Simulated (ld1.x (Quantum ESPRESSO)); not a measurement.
**Cutoff test, americium, TM**

- Element: Am (Z = 95)
- Generator: ld1.x (Quantum ESPRESSO) 7.5
- Type: norm-conserving Troullier–Martins (Kleinman–Bylander form)
- Functional: PW91
- Relativity: scalar-relativistic
- Frozen core: [Xe] 4f14 5d10
- Valence charge: 17
- Reference configuration: 5f7 6s2 6p6 6d0 7s1 7p1
- Partial waves: 6s (bound): rc 2.32 bohr; 6d (bound, empty): rc 4.20 bohr; 5f (bound): rc 1.00 bohr; 6p (bound): rc 1.70 bohr
- Local potential: the p channel
- Core correction: none

Occupied shells without a wave of their own: 7p, 7s. They enter only through the test configuration that unscreens the potential.

The pseudo-atom Hamiltonian at the reference potential is diagonalised in spherical Bessel functions j_l(qr) that vanish at 20 bohr, with q² up to the cutoff. All-electron valence levels (Ry): 6s -3.8606, 7s -0.3603, 6d -0.1754, 5f -0.3059, 6p -1.8037, 7p -0.1236.

Question: How do the lowest levels (Ry) of each channel move with the cutoff, and are there ghosts?

Answer:

```csv
cutoff (Ry),s #1,s #2,s #3,d #1,f #1,p #1,p #2,Σ f·Δε (mRy)
8,-3.8030,-0.3835,-0.0415,-0.1729,0.0620,-1.6835,-0.1165,3428.1
18,-3.8579,-0.3905,-0.0425,-0.1754,0.0620,-1.7535,-0.1205,2887.2
30,-3.8595,-0.3920,-0.0428,-0.1755,0.0620,-1.7994,-0.1239,2603.4
50,-3.8607,-0.3920,-0.0428,-0.1755,0.0618,-1.8022,-0.1241,2582.8
80,-3.8607,-0.3921,-0.0428,-0.1755,-0.0314,-1.8037,-0.1242,1920.8
120,-3.8607,-0.3921,-0.0428,-0.1755,-0.2659,-1.8038,-0.1242,279.1
180,-3.8607,-0.3921,-0.0428,-0.1755,-0.3043,-1.8038,-0.1242,10.3
300,-3.8607,-0.3921,-0.0428,-0.1755,-0.3057,-1.8038,-0.1242,0.3
400,-3.8607,-0.3921,-0.0428,-0.1755,-0.3057,-1.8038,-0.1242,0.0
```

Result: no extra level below or beside the all-electron valence levels (s, d, f, p tested); 10 mRy is reached at 200 Ry and 1 mRy at 230 Ry.

The potential misses its own reference levels by up to 0.4 eV. 2 of 7 tests not solved or not reliable.

The run behind this needed 10 s on one thread (processor not recorded).
